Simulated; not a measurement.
The gradient vanishes at this geometry of Al2H2, here in pieces AlH + AlH.

```xyz
4

Al    -0.7953     0.0000    -1.5432
Al    -0.7953     0.0000     1.5432
H      0.7953     0.0000    -2.0474
H      0.7953     0.0000     2.0474
```
Charge 0, spin multiplicity 1.

Q: Is this stationary point a minimum or a saddle point for PBE/def2-TZVP, restricted? Give the evidence from the Hessian.

A: Saddle of order 2, 396i, 236i cm⁻¹. Modes (cm⁻¹): 396i, 236i, 143, 330, 1597, 1623. The lowest imaginary mode moves mainly H4, H3. Stepping along it and relaxing lowers the energy by 16.7 kcal/mol: the atoms rearrange to a network that is a trans-bent chain H–Al–Al–H, SMILES [AlH][AlH], and the point group is then C2h (minimum). Another start of this set ends 17.9 kcal/mol lower than the final point (three-dimensional, 5 bonds (2 Al with 3 neighbours, 2 H with 2 neighbours); C2v).
